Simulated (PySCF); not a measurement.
C3H2N (SMILES C=[C]C#N), doublet, geometry from GFN2-xTB.

Here is a job for PySCF.
```python
from pyscf import gto, scf, dft, solvent

mol = gto.Mole()
mol.atom = '''
    C    -0.158959   -1.796968    0.018370
    C    -0.045222   -0.511216    0.005226
    C     0.071111    0.803887   -0.008218
    H    -1.121456   -2.295012    0.006445
    H     0.701195   -2.455879    0.042123
    N     0.174097    1.968096   -0.020120
'''
mol.basis = 'cc-pvdz'
mol.charge = 0
mol.spin = 1
mol.verbose = 3
mol.build()

mf = dft.UKS(mol)
mf.xc = 'm062x'
mf = mf.PCM()
mf.with_solvent.method = 'IEF-PCM'
mf.with_solvent.eps = 8.93
mf.kernel()
```

Q: What does this run give for the total energy, dipole moment, nuclear repulsion energy?

A: 
| Quantity | Result |
|---|---|
| total energy | -170.1009 Eh |
| dipole moment | 4.99 D |
| nuclear repulsion energy | 83.0784 Eh |

These values belong to the state on which the SCF converged, which isn't shown to be the lowest.
